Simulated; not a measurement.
Fr II, 86 electrons, occupied as [Rn]. All-electron calculation, non-relativistic Kohn-Sham, exchange-only PBE, spin-polarised, spherical densities, point nucleus; relativity is left out, which matters for an element this heavy. Program: a radial shooting solver on a logarithmic mesh with Libxc functionals.

Normalised radial functions P(r) = r R(r), r in bohr:

r,5p,6s,6p
0.00122,0.0022,0.0282,0.0008
0.001654,0.0040,0.0368,0.0014
0.002224,0.0070,0.0469,0.0025
0.003014,0.0125,0.0591,0.0045
0.004052,0.0216,0.0719,0.0078
0.005491,0.0372,0.0843,0.0134
0.007383,0.0618,0.0927,0.0222
0.01001,0.1008,0.0922,0.0363
0.01356,0.1573,0.0756,0.0566
0.01823,0.2282,0.0373,0.0821
0.02471,0.3052,-0.0261,0.1097
0.03322,0.3524,-0.0987,0.1266
0.04502,0.3159,-0.1492,0.1132
0.06102,0.1342,-0.1236,0.0475
0.08204,-0.1735,0.0007,-0.0633
0.1112,-0.4598,0.1662,-0.1654
0.1495,-0.4256,0.2031,-0.1503
0.2026,0.0690,0.0001,0.0310
0.2746,0.6419,-0.2684,0.2322
0.3691,0.5913,-0.2268,0.1920
0.5003,-0.2417,0.1798,-0.1290
0.6726,-1.0913,0.4524,-0.3819
0.9116,-1.2292,0.1588,-0.2190
1.226,-0.7528,-0.4604,0.2720
1.661,-0.2628,-0.8366,0.6916
2.251,-0.0502,-0.7192,0.7412
3.027,-0.0049,-0.3795,0.5050
4.102,-0.0002,-0.1211,0.2284
5.515,0.0000,-0.0229,0.0681
7.474,0.0000,-0.0019,0.0107

5p: eigenvalue -138.87 eV, 3 radial nodes at r = 0.0701, 0.196, 0.465 bohr, <r> = 0.885 bohr, 90 % of the charge inside 1.26 bohr. 6s: eigenvalue -26.416 eV, 5 radial nodes at r = 0.0221, 0.0819, 0.203, 0.444, 0.987 bohr, <r> = 1.99 bohr, 90 % of the charge inside 2.85 bohr. 6p: eigenvalue -16.259 eV, 4 radial nodes at r = 0.0700, 0.195, 0.450, 1.05 bohr, <r> = 2.31 bohr, 90 % of the charge inside 3.38 bohr.

Time and hardware: the run behind this took 0.28 s (wall time) on one thread (processor not recorded).
